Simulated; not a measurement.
Coupled-cluster diagnostics for Cu(NCMe)(SMe) (C3H6CuNS).

Geometry of the singlet (r2SCAN-D4/def2-SVP):

```xyz
12

Cu   -0.6606    0.0325   -0.9006
N     0.9400    0.5675   -0.2277
C     1.9668    0.9097    0.2058
C     3.2410    1.3381    0.7390
H     3.7302    2.0256    0.0318
H     3.9015    0.4721    0.9021
H     3.0994    1.8615    1.6974
S    -2.5182   -0.5584   -1.7530
C    -3.2873   -1.5079   -0.3807
H    -2.6919   -2.3901   -0.0992
H    -4.2699   -1.8615   -0.7300
H    -3.4508   -0.8890    0.5150
```

Correlated methods freeze 18 core orbitals.

(1) Estimate the CCSD(T) correlation energy, the shares of MP2 and (T), T1 and the reference's ⟨S²⟩ for: charge 0, singlet, own geometry in def2-SVP; charge 1, doublet, vertical in def2-SVP; and the rough time on 4 threads of Arm Neoverse V2 on a shared host.

Results:

(1) 
```
                          state     basis  correlation (eV)  MP2 share (%)  (T) share (%)     T1  ⟨S²⟩ (pure)  wall time                         remarks
charge 0, singlet, own geometry  def2-SVP           -29.472           95.7            4.0  0.021  0.00 (0.00)       20 s  test for broken spin undecided
    charge 1, doublet, vertical  def2-SVP           -28.584           95.1            3.9  0.024  0.76 (0.75)       87 s                               –
```
Customary marks for T1 are 0.02 (closed shells), 0.045 (open shells) and about 0.05 (3d metals). T1 exceeds 0.02 in 2 of 2 rows and 0.045 in 0; the higher it lies, the less the single-reference result can be trusted.
